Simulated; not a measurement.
**Molecular dynamics of C$_{2}$H$_{8}$GeO**

input.yaml

```yaml
crystal:
  periodic: [false, false, false]
  atoms:
    - { symbol: Ge, position_ang: [-0.445813, -0.005218, 0.471862] }
    - { symbol: H, position_ang: [0.768874, -0.017999, 1.574247] }
    - { symbol: O, position_ang: [1.63636, 0.007885, 0.457502] }
    - { symbol: H, position_ang: [1.909606, -0.934481, 0.437502] }
    - { symbol: C, position_ang: [-0.810063, 1.585566, -0.645611] }
    - { symbol: H, position_ang: [-1.896, 1.671945, -0.852996] }
    - { symbol: H, position_ang: [-0.469909, 2.507941, -0.13771] }
    - { symbol: H, position_ang: [-0.268208, 1.478702, -1.607989] }
    - { symbol: C, position_ang: [-0.885069, -1.587392, -0.647592] }
    - { symbol: H, position_ang: [-0.608094, -2.533751, -0.143875] }
    - { symbol: H, position_ang: [-1.974005, -1.611902, -0.857252] }
    - { symbol: H, position_ang: [-0.346381, -1.513298, -1.615586] }
basis:
  gaussian: { orbitals: def2-SVP }
hamiltonian:
  xc: pbe
md:
  timestep: 0.5
  n_steps: 200
  ensemble: nve
  temperature: 100.0
  initial_velocities: maxwell_boltzmann
  seed: 6958
```

Run as:

```bash
$ dft run input.yaml --threads 4 --pin off --max-ram 5120MiB --backend cpu --events-out ev --progress --plain --runs-dir out
```

It starts at the highest image of a converged band. Of that band: Neighbouring images differ by up to 2.2 eV, so the band resolves the path poorly. A vibrational analysis at the climbing image gives one clearly imaginary mode, 1136i cm⁻¹: a first-order saddle point.

Output, in part (one step line in 7, the closing report, with atoms numbered from 0):

```
md step     0: t =     0.00 fs  T =   100.0 K  F+E_penalty+E_count = -60744.09822626 eV  E_kin = 0.129260 eV  conserved = -60743.96896626 eV  (29 SCF iters)
md step     7: t =     3.50 fs  T =    71.4 K  F+E_penalty+E_count = -60744.06057729 eV  E_kin = 0.092334 eV  conserved = -60743.96824334 eV  (31 SCF iters)
md step    14: t =     7.00 fs  T =   105.6 K  F+E_penalty+E_count = -60744.10469280 eV  E_kin = 0.136533 eV  conserved = -60743.96815987 eV  (30 SCF iters)
md step    21: t =    10.50 fs  T =   268.5 K  F+E_penalty+E_count = -60744.31565893 eV  E_kin = 0.347116 eV  conserved = -60743.96854343 eV  (31 SCF iters)
md step    28: t =    14.00 fs  T =   581.0 K  F+E_penalty+E_count = -60744.71885718 eV  E_kin = 0.750967 eV  conserved = -60743.96789057 eV  (31 SCF iters)
md step    35: t =    17.50 fs  T =  1113.3 K  F+E_penalty+E_count = -60745.40846833 eV  E_kin = 1.439060 eV  conserved = -60743.96940841 eV  (30 SCF iters)
md step    42: t =    21.00 fs  T =  1400.9 K  F+E_penalty+E_count = -60745.78079668 eV  E_kin = 1.810792 eV  conserved = -60743.97000479 eV  (29 SCF iters)
md step    49: t =    24.50 fs  T =  1265.2 K  F+E_penalty+E_count = -60745.60422031 eV  E_kin = 1.635376 eV  conserved = -60743.96884418 eV  (30 SCF iters)
md step    56: t =    28.00 fs  T =  1040.3 K  F+E_penalty+E_count = -60745.31390197 eV  E_kin = 1.344668 eV  conserved = -60743.96923361 eV  (30 SCF iters)
md step    63: t =    31.50 fs  T =   757.3 K  F+E_penalty+E_count = -60744.94818948 eV  E_kin = 0.978920 eV  conserved = -60743.96926904 eV  (30 SCF iters)
md step    70: t =    35.00 fs  T =   386.9 K  F+E_penalty+E_count = -60744.46854890 eV  E_kin = 0.500093 eV  conserved = -60743.96845556 eV  (29 SCF iters)
md step    77: t =    38.50 fs  T =   343.8 K  F+E_penalty+E_count = -60744.41263347 eV  E_kin = 0.444429 eV  conserved = -60743.96820496 eV  (29 SCF iters)
md step    84: t =    42.00 fs  T =   776.8 K  F+E_penalty+E_count = -60744.97372146 eV  E_kin = 1.004078 eV  conserved = -60743.96964344 eV  (29 SCF iters)
md step    91: t =    45.50 fs  T =  1015.1 K  F+E_penalty+E_count = -60745.28131546 eV  E_kin = 1.312124 eV  conserved = -60743.96919156 eV  (29 SCF iters)
md step    98: t =    49.00 fs  T =  1190.7 K  F+E_penalty+E_count = -60745.50848355 eV  E_kin = 1.539111 eV  conserved = -60743.96937212 eV  (29 SCF iters)
md step   105: t =    52.50 fs  T =  1352.7 K  F+E_penalty+E_count = -60745.71793103 eV  E_kin = 1.748456 eV  conserved = -60743.96947514 eV  (29 SCF iters)
md step   112: t =    56.00 fs  T =  1250.0 K  F+E_penalty+E_count = -60745.58575412 eV  E_kin = 1.615764 eV  conserved = -60743.96998963 eV  (29 SCF iters)
md step   119: t =    59.50 fs  T =   771.5 K  F+E_penalty+E_count = -60744.96582281 eV  E_kin = 0.997217 eV  conserved = -60743.96860551 eV  (30 SCF iters)
md step   126: t =    63.00 fs  T =   407.2 K  F+E_penalty+E_count = -60744.49491257 eV  E_kin = 0.526403 eV  conserved = -60743.96850961 eV  (30 SCF iters)
md step   133: t =    66.50 fs  T =   267.1 K  F+E_penalty+E_count = -60744.31343269 eV  E_kin = 0.345251 eV  conserved = -60743.96818218 eV  (30 SCF iters)
md step   140: t =    70.00 fs  T =   544.3 K  F+E_penalty+E_count = -60744.67231851 eV  E_kin = 0.703531 eV  conserved = -60743.96878745 eV  (30 SCF iters)
md step   147: t =    73.50 fs  T =   937.1 K  F+E_penalty+E_count = -60745.18028718 eV  E_kin = 1.211235 eV  conserved = -60743.96905224 eV  (30 SCF iters)
md step   154: t =    77.00 fs  T =  1181.9 K  F+E_penalty+E_count = -60745.49701047 eV  E_kin = 1.527718 eV  conserved = -60743.96929257 eV  (30 SCF iters)
md step   161: t =    80.50 fs  T =  1247.1 K  F+E_penalty+E_count = -60745.58138320 eV  E_kin = 1.612037 eV  conserved = -60743.96934597 eV  (28 SCF iters)
md step   168: t =    84.00 fs  T =  1119.0 K  F+E_penalty+E_count = -60745.41552692 eV  E_kin = 1.446479 eV  conserved = -60743.96904802 eV  (29 SCF iters)
md step   175: t =    87.50 fs  T =   904.0 K  F+E_penalty+E_count = -60745.13768163 eV  E_kin = 1.168450 eV  conserved = -60743.96923120 eV  (29 SCF iters)
md step   182: t =    91.00 fs  T =   636.9 K  F+E_penalty+E_count = -60744.79201633 eV  E_kin = 0.823317 eV  conserved = -60743.96869973 eV  (29 SCF iters)
md step   189: t =    94.50 fs  T =   577.3 K  F+E_penalty+E_count = -60744.71533644 eV  E_kin = 0.746182 eV  conserved = -60743.96915458 eV  (29 SCF iters)
md step   196: t =    98.00 fs  T =   582.9 K  F+E_penalty+E_count = -60744.72212162 eV  E_kin = 0.753423 eV  conserved = -60743.96869903 eV  (29 SCF iters)
md step   200: t =   100.00 fs  T =   651.3 K  F+E_penalty+E_count = -60744.81018449 eV  E_kin = 0.841933 eV  conserved = -60743.96825146 eV  (27 SCF iters)
Total energy: -60744.81022045 eV, -2232.3306012905 hartree
Atom 0 at    -0.328632    -0.020911     0.375796 Å, force    -6.360976    -0.755080    -0.115509 eV/Å
Atom 1 at    -1.485749    -0.075962     1.644964 Å, force     1.483058     0.073253    -0.642930 eV/Å
Atom 2 at     1.290646     0.029926     0.447524 Å, force     5.886589     0.512233     0.287867 eV/Å
Atom 3 at     2.006005    -0.162795     1.046352 Å, force     0.278177    -0.300381     0.627934 eV/Å
Atom 4 at    -0.774528     1.680487    -0.413124 Å, force    -1.321138    -0.067188    -1.285473 eV/Å
Atom 5 at    -1.827585     1.602580    -0.801816 Å, force     0.045524     0.163855     0.773212 eV/Å
Atom 6 at    -0.700664     2.377829     0.429673 Å, force    -0.118934     0.570291    -0.046462 eV/Å
Atom 7 at    -0.306411     2.048566    -1.347553 Å, force     0.820261    -0.100072     0.365593 eV/Å
Atom 8 at    -0.916829    -1.685805    -0.479439 Å, force    -0.959901     0.176587    -1.469024 eV/Å
Atom 9 at    -0.974439    -2.416967     0.335491 Å, force    -0.192112    -0.429462     0.062846 eV/Å
Atom 10 at    -1.947284    -1.321387    -0.731265 Å, force    -0.174249    -0.491685     0.408597 eV/Å
Atom 11 at    -0.649126    -2.182221    -1.473100 Å, force     0.613701     0.647648     1.033349 eV/Å
Dipole moment:     0.179240    -0.032929     0.115366 e Å
```

All steps were run. The conserved energy stayed within 0.12 meV per atom of its start (net change 0.06 meV per atom), so the integration is sound. The kinetic energy rose, since the run started high on the potential surface and went downhill. A run of 0.1 ps of so small a system gives no equilibrium averages. The orbitals stay closed-shell, which can raise the energy where a bond breaks towards radicals; this wasn't checked here.

Between its relaxed ends the band would form H2–O3 and break Ge1–H2. These pairs go: H2–O3 1.41 → 3.03 Å, Ge1–H2 1.64 → 1.72 Å. In the last frame they stand as before the step (other bonds may differ from the relaxed reactants and products). It ends as one piece, C2H8GeO. Pairs count as bonded within 1.25 times the sum of covalent radii (0.12 Å more for H–H).

Last frame:

```xyz
12
Properties=species:S:1:pos:R:3
Ge -0.329 -0.021 0.376
H -1.486 -0.076 1.645
O 1.291 0.030 0.448
H 2.006 -0.163 1.046
C -0.774 1.681 -0.413
H -1.828 1.603 -0.802
H -0.701 2.378 0.430
H -0.306 2.049 -1.348
C -0.917 -1.686 -0.479
H -0.974 -2.417 0.336
H -1.947 -1.321 -0.731
H -0.649 -2.182 -1.473
```

The run took 2.6 min on 4 threads of Intel(R) Xeon(R) Platinum 8488C (Sapphire Rapids), with other jobs on the host, peak memory 0.18 GiB.
